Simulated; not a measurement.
Calculated with an electronic-structure code (gas phase, PBE0-D4/def2-TZVP geometries, no zero-point term in ΔE). CCSD(T)/CBS adds triple-zeta CCSD(T) − MP2 to the extrapolated MP2 energy (def2 sets, frozen cores). DFT in def2-TZVPP. B3LYP here is the variant with VWN-RPA as its local correlation; programs differ in this. One conformer a species, not always the lowest.

`O[Si](O)(O)O[SiH2]F` + `CCO[SiH2]Cl` → `F[SiH2]O[SiH2]Cl` + `CCO[Si](O)(O)O`  (redistribution)

`O[Si](O)(O)O[SiH2]F`:

Z-matrix (Å, degrees):
```
Si
O 1 1.630
O 1 1.626 2 106.8
O 1 1.626 2 114.8 3 119.9
O 1 1.625 2 108.5 3 -122.9
H 2 0.958 1 117.7 3 165.0
H 3 0.958 1 117.3 2 -35.9
H 4 0.958 1 117.1 2 -72.0
Si 5 1.620 1 145.5 2 166.0
F 9 1.594 5 108.8 1 -94.5
H 9 1.477 5 108.6 1 149.0
H 9 1.478 5 111.3 1 23.6
```

`CCO[SiH2]Cl`:

Cartesian coordinates in Å:
```
C -1.640 0.734 0.729
C -0.695 -0.151 -0.041
O 0.643 0.229 0.250
Si 1.948 -0.320 -0.549
Cl 2.159 -2.354 -0.313
H -1.507 1.780 0.446
H -2.675 0.448 0.526
H -1.460 0.643 1.802
H -0.879 -0.063 -1.120
H -0.838 -1.202 0.235
H 1.821 -0.090 -2.008
H 3.123 0.345 0.042
```

`F[SiH2]O[SiH2]Cl`:

```xyz
9

F     1.692    1.736   -0.052
Si    0.874    0.853    0.991
O     0.254   -0.438    0.223
Si   -0.755   -1.021   -0.910
Cl   -2.345    0.249   -1.150
H    -0.209    1.696    1.538
H     1.818    0.366    2.015
H    -0.055   -1.118   -2.206
H    -1.275   -2.323   -0.449
```

`CCO[Si](O)(O)O`:

Z-matrix (Å, degrees):
```
C
C 1 1.510
H 1 1.093 2 110.3
H 1 1.091 2 110.5 3 120.0
H 1 1.092 2 110.5 3 -119.8
O 2 1.420 1 111.0 3 177.4
H 2 1.094 1 110.7 3 58.8
H 2 1.096 1 110.3 3 -59.9
Si 6 1.623 2 124.4 1 100.5
O 9 1.632 6 107.0 2 -46.4
O 9 1.633 6 115.5 2 71.1
O 9 1.631 6 106.5 2 -170.4
H 10 0.958 9 116.5 6 159.9
H 11 0.958 9 116.5 6 79.5
H 12 0.958 9 116.5 6 35.9
```

```tsv
level	ΔE (kJ/mol)	difference from CCSD(T)/CBS
PBE-D4	4.2	0.7
r2SCAN-D4	4.3	0.8
PBE0-D4	4.0	0.5
B3LYP-D4	3.5	0.0
ωB97M-V	3.1	-0.4
B2PLYP	4.8	1.3
PBE	5.6	2.1
r2SCAN	4.6	1.1
PBE0	5.2	1.7
B3LYP	5.7	2.2
HF/def2-TZVPP	5.5	2.0
MP2/def2-TZVPP	3.6	0.1
SCS-MP2/def2-TZVPP	3.7	0.2
SCS-MP2/def2-QZVPP	4.0	0.5
HF/CBS(def2)	5.9	2.4
CCSD/CBS(def2)	3.6	0.1
CCSD(T)/CBS	3.5	0
```

Largest T1 diagnostic among the species: 0.012.

CCSD(T)/CBS has its own doubt, a few kJ/mol and more with outer-core shells, so smaller differences from it don't rank the levels.

Wall times of runs on species here (9 to 15 atoms): PBE-D4/def2-TZVPP single point (4 runs), 3.1 to 14 s each on 2 to 4 threads, plus one NVIDIA H100 GPU for 2 of the runs; B3LYP-D4/def2-TZVPP single point (4 runs), 3.5 to 14 s each on 2 to 4 threads, plus one NVIDIA H100 GPU for 2 of the runs; MP2/def2-QZVPP single point (4 runs), 4.3 to 43 s each on 2 to 4 threads, plus one NVIDIA H100 GPU for 2 of the runs; PBE0-D4/def2-TZVP vibrational analysis (2 runs), 3.2 to 5.1 min each on 4 threads. They ran on AMD EPYC 7R13 or Arm Neoverse N1 (where recorded). Some hosts and some GPUs were shared, and the program was a development build.
